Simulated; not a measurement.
The same path of AlFH4OSi (8 atoms, charge 0, multiplicity 1) was run twice with different band settings. Lost on the way: Al1–H2, Al1–F3. Made: H2–F3.

Method: RKS B3LYP-D4/6-31G*.

Relaxed end points:

```xyz
8
Properties=species:S:1:pos:R:3
Al 0.325 -0.058 0.309
H 0.781 0.135 1.796
F 1.354 0.383 -0.907
O -1.188 -0.702 -0.076
Si -2.575 -1.291 -0.736
H -3.005 -2.513 -0.005
H -3.656 -0.272 -0.642
H -2.378 -1.642 -2.169
```

```xyz
8
Properties=species:S:1:pos:R:3
Al -0.550 0.995 0.712
H 1.971 -0.263 0.559
F 1.214 -0.687 0.196
O -1.710 -0.046 -0.031
Si -2.599 -1.207 -0.783
H -2.538 -2.497 -0.039
H -4.030 -0.800 -0.879
H -2.100 -1.456 -2.166
```

Common settings: spring 5.0 eV/Å²; optimiser quadratic models (default); start path through a guess of the saddle point; force threshold 0.05 eV/Å; iteration limit 60; end points relaxed.

| run | movable images | climbing image |
| --- | --- | --- |
| 1 | 5 | yes |
| 2 | 1 | no |

(1) What does each run give, and how far can it be trusted?

Answers

(1) Run 1: converged after 19 iterations, highest image 3.196 eV above the first end. Neighbouring images differ by up to 2.6 eV, so the band resolves the path poorly. A vibrational analysis at the climbing image gives one clearly imaginary mode, 1240i cm⁻¹, and a faint second one (13i cm⁻¹) that may be numerical noise or a soft torsion: probably a first-order saddle point.
Run 2: converged after 19 iterations, highest image 2.513 eV above the first end. The highest image is an end point: on this band no image between the ends rises above it. So few images can step over the top or miss a turn of the path.
The orbitals stay closed-shell, which can raise the energy where a bond breaks towards radicals; this wasn't checked here.

Wall time of the runs: B3LYP-D4/6-31G* relaxation (2 runs, 8 atoms), 43 to 49 s each; B3LYP-D4/6-31G* vibrational analysis, 88 s; B3LYP-D4/6-31G* path search (2 runs, 8 atoms), 57 s to 3.8 min each. They ran on one thread of Arm Neoverse V2. Launch command: `dft run input.yaml --threads 1 --pin off --max-ram 2048MiB --backend cpu --events-out ev --progress --plain --runs-dir out`. Each time covers all that its run computed. The hosts were shared with other jobs. The program was a development build.
